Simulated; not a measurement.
C3H11BSi: structure from calculated spectroscopic constants

These gas-phase data were calculated for one isomer of C3H11BSi at B3LYP-D3(BJ)/def2-SVP (harmonic, unscaled wavenumbers; equilibrium rotational constants with average atomic masses):

```
rotational constants            : 5.322, 2.392, 1.834 GHz
all wavenumbers above 1500 cm⁻¹ : 3126, 3122, 3109, 3100, 3066, 3032, 3031, 3003, 2551, 2212, 2203
```

Candidates:

(1) `CBC[SiH2]C`, a singlet
(2) `CB(C)C[SiH3]`, a singlet

Which candidate do the data belong to?

Candidate (1). The band at 2551 cm⁻¹ lies where the B–H stretch is expected; (2) has no mode between 2350 and 2900 cm⁻¹.

The same quantities for all candidates:

|  | rotational constants (GHz) | wavenumbers above 1500 cm⁻¹ | E above the lowest, B3LYP-D3(BJ)/def2-SVP (kcal/mol) |
| --- | --- | --- | --- |
| (1) | 5.322, 2.392, 1.834 | 3126, 3122, 3109, 3100, 3066, 3032, 3031, 3003, 2551, 2212, 2203 | 3.0 |
| (2) | 5.371, 2.144, 1.824 | 3114, 3113, 3097, 3072, 3069, 3031, 3002, 2997, 2219, 2217, 2215 | 0.0 |

Each candidate is one conformer. Programs: an electronic-structure code.

Timing: 4 timed runs behind this (inputs of 16 atoms) took 37 s to 4.6 min of wall time each, on 2 threads of Arm Neoverse V1. Launch command: `dft run input.yaml --threads 2 --pin off --max-ram 4350MiB --events-out events.jsonl --progress --plain --runs-dir runs`. The hosts were shared with other jobs. The program was a development build.
